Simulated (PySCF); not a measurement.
# Where the electron goes

Compound: C₇H₄F₂O.
Structure used (GFN2-xTB), in Å, numbered top down from 1:
```xyz
14
C7H4F2O angstrom
C      2.2687   -0.3152   -0.1104
C      0.9396   -0.1305   -0.0466
C      0.3249    1.1825    0.0595
F      1.1757    2.2210    0.0912
C     -0.9953    1.3881    0.1244
C     -1.9464    0.2704    0.0910
O     -3.1491    0.4375    0.1472
C     -1.3423   -1.0633   -0.0150
C     -0.0160   -1.2255   -0.0771
F      0.5129   -2.4561   -0.1743
H      2.6904   -1.3027   -0.1877
H      2.9486    0.5191   -0.0858
H     -1.4020    2.3845    0.2031
H     -2.0105   -1.9102   -0.0416
```

Theory: TDDFT CAM-B3LYP/def2-SVPD, vertical, gas phase, core orbitals frozen in the response (PySCF).

Frontier orbitals with the atoms that hold most of them (Löwdin shares over 4%, at most four atoms; ? is withheld):

```csv
orbital,ε (eV),atoms
HOMO-3,-11.92,"C2 26%, C1 16%, O7 14%, F10 8%"
HOMO-2,-9.59,"C5 20%, C8 20%, C3 16%, C9 16%"
HOMO-1,-9.32,"O7 68%, C6 12%, C8 8%, C5 8%"
HOMO,-9.01,?
LUMO,-2.16,?
LUMO+1,0.62,"C9 19%, C3 19%, C5 17%, C8 17%"
LUMO+2,0.97,"C1 25%, C3 12%, C9 12%, F4 8%"
```

Which atoms hold the HOMO, and with what shares?

C1 (bonded to C and 2 H) 19%; O7 (bonded to C) 18%; C2 (bonded to 3 C) 14%; C8 (bonded to 2 C and H) 11%. By element: carbon 44% or more, oxygen 18%.

Give the leading atoms of the LUMO.

C1 (bonded to C and 2 H) 25%; O7 (bonded to C) 14%; C2 (bonded to 3 C) 11%; C6 (bonded to 2 C and O) 10%. By element: carbon 46% or more, oxygen 14%.

The HOMO–LUMO gap is 6.84 eV. Where does the response calculation put the lowest singlet, and from which orbitals?

S1 is at 3.48 eV (f = 0.0000), 3.36 eV below the gap, made of HOMO-1→LUMO (91%), HOMO-1→LUMO+3 (8%). Its leading pair isn't HOMO and LUMO; the energies of that pair differ by 7.16 eV. 

One configuration dominates each of S1, S2, S3, S4 and S5. Which, and how do the shares of the two leading atoms of either orbital change from the occupied to the empty one?

- S1 (3.48 eV, f 0.0000), HOMO-1→LUMO (91%): O7 68% → 14%, C6 12% → 10%, C1 at most 5% → 25%
- S2 (4.27 eV, f 0.0027), HOMO-2→LUMO (100%): C5 20% → at most 11%, C8 20% → at most 11%, C1 at most 17% → 25%, O7 at most 17% → 14%
- S3 (4.83 eV, f 0.643), HOMO→LUMO (96%): C1 19% → 25%, O7 18% → 14%
- S4 (6.41 eV, f 0.012), HOMO→LUMO+1 (98%): C1 19% → at most 17%, O7 18% → at most 17%, C9 at most 11% → 19%, C3 at most 11% → 19%
- S5 (6.52 eV, f 0.0000), HOMO-1→LUMO+1 (98%): O7 68% → at most 17%, C6 12% → at most 17%, C9 at most 5% → 19%, C3 at most 5% → 19%

Löwdin shares depend on the basis, the more so with diffuse functions.

The TDDFT CAM-B3LYP/def2-SVPD run behind this (14 atoms in its input) took 53 s of wall time on one thread of Arm Neoverse V2, with a peak memory of 1.1 GiB. The host was shared with other jobs.
